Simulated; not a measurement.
Consider the cleavage of the Si–B bond: `CB(C)[SiH3]` + `[NH2][SnH]([OH])[F]` → `[NH2][SnH]([F])[O][SiH3]` + `CBC`.

Isolated molecules relaxed with PBE0-D4/def2-TZVP; ΔE leaves out vibrations. CCSD(T)/CBS is the MP2 limit (def2-TZVPP, def2-QZVPP) plus CCSD(T) − MP2 in def2-TZVPP, frozen cores. Functionals use def2-TZVPP. def2 core potentials past Kr. For Sn outer-core shells are correlated without core-valence functions, which leaves a few kJ/mol of doubt a bond. Each species was taken in one conformer, which may not be the lowest.

```
             level  ΔE (kJ/mol)
            PBE-D4        -94.4
            B2PLYP       -125.4
            r2SCAN       -114.2
              PBE0       -104.9
     HF/def2-TZVPP       -150.3
SCS-MP2/def2-TZVPP       -132.6
    MP2/def2-QZVPP       -129.6
      HF/CBS(def2)       -153.5
```

Q: What does CCSD(T)/CBS give? (An estimate is asked.)

A: the program gave: -122.3 kJ/mol. The listed levels differ from it by 27.9, -3.1, 8.1, 17.4, -28.0, -10.3, -7.3, -31.2 kJ/mol.

Largest T1 diagnostic among the species: 0.014.

From PBE to PBE0 (25 % exact exchange), in def2-TZVPP and without D4, ΔE moves by −10.0 kJ/mol. In def2-TZVPP, CCSD(T) changes the Hartree–Fock value by +28.9 kJ/mol (the triples alone add +3.6 kJ/mol) and MP2 changes it by +22.2 kJ/mol.

CCSD(T)/CBS has its own doubt, a few kJ/mol and more with outer-core shells, so smaller differences from it don't rank the levels.

Wall times of runs on species here (8 to 13 atoms): PBE-D4/def2-TZVPP single point (4 runs), 1.9 to 4.1 s each; PBE0-D4/def2-TZVP vibrational analysis (3 runs), 88 s to 2 min each. They ran on 2 to 4 threads of AMD EPYC 7R13 or Arm Neoverse V2 (where recorded). Some hosts were shared, so the times are rough. The program was a development build.
